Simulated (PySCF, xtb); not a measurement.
C₃H₈OSi₂, SMILES O[Si@@H]1CC=C[SiH2]1. One conformer was computed; it need not be the lowest.

Harmonic wavenumbers (cm⁻¹) from GFN2-xTB (xtb 6.7.1) at its own minimum, in rising order: 56, 160, 204, 259, 282, 317, 410, 460, 529, 558, 565, 624, 654, 678, 697, 779, 787, 794, 818, 879, 935, 994, 1114, 1151, 1262, 1326, 1464, 1650, 2148, 2201, 2264, 2930, 2962, 2987, 3046, 3674.

Problem. What does PBE-D3(BJ)/def2-SVP (PySCF) give at its own minimum? (Estimate from the structure and the level; the computed values follow.)

Solution. 51, 139, 210, 221, 288, 349, 408, 468, 551, 555, 624, 645, 671, 682, 749, 767, 819, 857, 887, 904, 920, 965, 1077, 1086, 1192, 1293, 1347, 1591, 2134, 2138, 2184, 2955, 3004, 3039, 3095, 3765. Paired by order, the mean absolute difference is 37 cm⁻¹ and the zero-point energies are 60.9 and 60.9 kcal/mol.
